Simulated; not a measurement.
Isomers of C3H8Sn, relaxed with PBE0-D4/def2-TZVP; electronic energies, one conformer each and not always the lowest. Functionals use def2-TZVPP; CBS adds triple-zeta CCSD(T) − MP2 to the MP2 limit of def2-TZVPP and def2-QZVPP.

Elements past krypton have def2 core potentials. Outer-core shells of Sn are correlated without core-valence functions. Spin–orbit coupling is left out.

Q: Order them by energy at frozen-core CCSD(T)/CBS, lowest first. (An estimate is asked.)
A. `C[CH2][Sn][CH3]`
B. `C=[CH][SnH2][CH3]`
C. `C=C[CH2][SnH3]`

A: A (0.0 kJ/mol), B (64.4 kJ/mol), C (83.2 kJ/mol).

Q: How do r2SCAN-D4, ωB97M-V, PBE0-D4, HF/CBS(def2) place them (kJ/mol, against `C[CH2][Sn][CH3]`)? (Best estimate.)

A: the program gave:
| isomer | r2SCAN-D4 | ωB97M-V | PBE0-D4 | HF/CBS(def2) |
| --- | --- | --- | --- | --- |
| `C=C[CH2][SnH3]` | 80.5 | 80.6 | 86.7 | 64.3 |
| `C=[CH][SnH2][CH3]` | 71.9 | 68.0 | 79.5 | 52.8 |

Wall-clock times of runs on species here: PBE0-D4/def2-TZVP vibrational analysis (3 runs), 1.9 to 13 min each. They ran on 4 threads of Arm Neoverse V2 or Intel Xeon Platinum 8581C (where recorded). Some shared hosts; development build.
